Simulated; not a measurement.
La+, 56 electrons, occupied as [Kr] 4d10 5s2 5p4 5d2 6d2 (not the ground configuration).

Method: scalar-relativistic Kohn-Sham, r2SCAN, spin-polarised, spherical densities, finite nucleus; open shells are filled with parallel spins first (spin-orbit coupling, left out, can overturn this in heavy ions); meta-GGA in the generalised Kohn-Sham scheme; Fermi nuclear charge, rms radius 4.855 fm; computed with a radial shooting solver on a logarithmic mesh with Libxc functionals.

Energy parts (eV):
part                      energy
total                 -231071.27
kinetic                244416.18
electron-nucleus      -558185.61
Hartree                 88224.79
exchange-correlation    -5526.63

Orbitals (lengths in bohr, moments of r in powers of bohr; <r^-3> diverges for s and p1/2; r(max) is where P^2 peaks; r(90%) holds 90 % of the orbital's charge):
| orbital | occ. | eigenvalue (eV) | r(90%) | <r^-3> | r(max) | <r> |
|---|---|---|---|---|---|---|
| 1s up | 1 | -38833.14 | 0.0452 | - | 0.01608 | 0.02507 |
| 1s down | 1 | -38832.94 | 0.0452 | - | 0.01608 | 0.02507 |
| 2s up | 1 | -6216.634 | 0.166 | - | 0.09089 | 0.1074 |
| 2s down | 1 | -6216.431 | 0.166 | - | 0.09089 | 0.1074 |
| 2p up | 3 | -5570.547 | 0.153 | 7489 | 0.07314 | 0.09426 |
| 2p down | 3 | -5570.288 | 0.153 | 7489 | 0.07314 | 0.09426 |
| 3s up | 1 | -1351.610 | 0.418 | - | 0.2600 | 0.2846 |
| 3s down | 1 | -1351.475 | 0.418 | - | 0.2600 | 0.2846 |
| 3p up | 3 | -1144.096 | 0.424 | 1492 | 0.2545 | 0.2828 |
| 3p down | 3 | -1143.904 | 0.424 | 1492 | 0.2546 | 0.2828 |
| 3d up | 5 | -846.2373 | 0.406 | 203.8 | 0.2104 | 0.2599 |
| 3d down | 5 | -845.9727 | 0.406 | 203.8 | 0.2104 | 0.2599 |
| 4s up | 1 | -290.7387 | 0.938 | - | 0.6081 | 0.6540 |
| 4s down | 1 | -290.2192 | 0.939 | - | 0.6086 | 0.6546 |
| 4p up | 3 | -222.7911 | 1.01 | 315.6 | 0.6348 | 0.6925 |
| 4p down | 3 | -222.3212 | 1.01 | 314.6 | 0.6354 | 0.6928 |
| 4d up | 5 | -124.1596 | 1.15 | 35.51 | 0.6708 | 0.7667 |
| 4d down | 5 | -123.5894 | 1.15 | 35.56 | 0.6715 | 0.7646 |
| 5s up | 1 | -57.7447 | 2.19 | - | 1.407 | 1.539 |
| 5s down | 1 | -54.0556 | 2.18 | - | 1.394 | 1.525 |
| 5p up | 3 | -40.1898 | 2.49 | 49.44 | 1.566 | 1.736 |
| 5p down | 1 | -36.1357 | 2.49 | 51.39 | 1.550 | 1.724 |
| 5d up | 2 | -17.0582 | 3.40 | 4.018 | 1.986 | 2.299 |
| 5d down | 0 | -12.7701 | 3.56 | 3.932 | 1.961 | 2.353 |
| 6d up | 2 | -4.7028 | 8.76 | 0.4865 | 5.700 | 6.214 |

The highest occupied level is 6d up at -4.703 eV. The configuration is held as typed, so some empty levels lie below it. The spin density at the nucleus is -5.025 e/bohr^3 (1s -1.072, 2s -0.137, 3s 0.766, 4s 3.114, 5s -7.696). Summed over all electrons, <r^2> = 129.0 bohr^2, which gives a Langevin (diamagnetic) susceptibility term of -102 x 10^-6 cm^3/mol. The density falls to 0.001 e/bohr^3 at r = 6.03 bohr.

The calculation behind this took 0.26 s on one thread of Arm Neoverse V2. The host was shared with other jobs.
